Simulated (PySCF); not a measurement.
## Checking a proposed structure

A compound C₄H₁₂O₃Si₂ gives the data below (simulated from a calculation) and was assigned the structure `CC(C)OC(=O)[SiH2]O[SiH3]`.

13C{1H} NMR (computed): δ 163.7 (C), 58.1 (CH), 56.4 (CH3), -8.8 (CH3).

1H NMR (400 MHz, computed): δ 5.24 (m, 1H), 4.31 (m, 1H), 4.30 (m, 1H), 3.96 (d, 3H), 3.90 (s, 3H), 0.39 (m, 3H).

Averaged over atoms made equivalent by symmetry, fast rotation or ring inversion, one computed conformer, non-relativistic Hamiltonian, in vacuum. NMR shieldings at PBE0/pcSseg-1/GIAO; geometry from GFN2-xTB; PySCF 2.14.0 with density-fitted response routines.

δ = σ(ref) − σ, references computed at the same level: 1H (σref 31.72), 13C (σref 186.93) vs TMS.

Problem. Compare with the shifts computed for the proposed structure, pairing carbons in order of shift.

Solution. Mapped SMILES: `[CH3:1][CH:2]([CH3:3])[O:4][C:5](=[O:6])[SiH2:7][O:8][SiH3:9]`. Each H is labelled by its parent atom.

| atom | computed for proposal | given list | difference |
| --- | --- | --- | --- |
| C5 | 189.4 | 163.7 | +25.7 |
| C2 | 67.8 | 58.1 | +9.7 |
| C1 | 23.9 | 56.4 | -32.5 |
| C3 | 23.9 | -8.8 | +32.7 |

The rms difference is 26.9 ppm and the largest +32.7 ppm at C3 (methyl carbon). The proposal also would give 3 carbon signals, not 4. The proposal doesn't fit.

Problem. Which isomer fits?

Solution. `COC(=O)O[C@H]([SiH3])[SiH2]C`.

Carbon types of the structure: 1 × C, 1 × CH, 2 × CH3, leaving 5 H on heteroatoms. δC 163.7: carbonate carbon; lone-pair donation from the attached heteroatom keeps it upfield of a ketone carbonyl. δC 58.1: sp3 CH bonded to O and 2 Si; pulled downfield by the heteroatom. δC 56.4: methyl carbon bonded to O; pulled downfield by the heteroatom. δH 3.90: hydrogen on a methyl carbon bonded to O; its carbon carries O, which withdraws density.

The data come from this structure; uniqueness wasn't tested.

Shifts are as computed. Against solution values, carbons near 30 ppm lie about +3 ppm off and those near 130 ppm about +5 ppm. Of 1211 compounds with measured shifts, 218 miss one by over three times the rms of a fit or turn the order of signals round; such compounds aren't used in these exercises. Multiplicities follow the n + 1 count of equivalent neighbours, as no J values were calculated; m marks all less simple cases, F and P coupling included.

Of two timed runs behind this (PBE0/pcSseg-1 NMR shielding; inputs of 21 atoms), the shorter took 71 s of wall time and the longer 88 s, on one thread of Arm Neoverse N1 or Intel Xeon Platinum 8488C. The hosts were shared, so the times are rough.
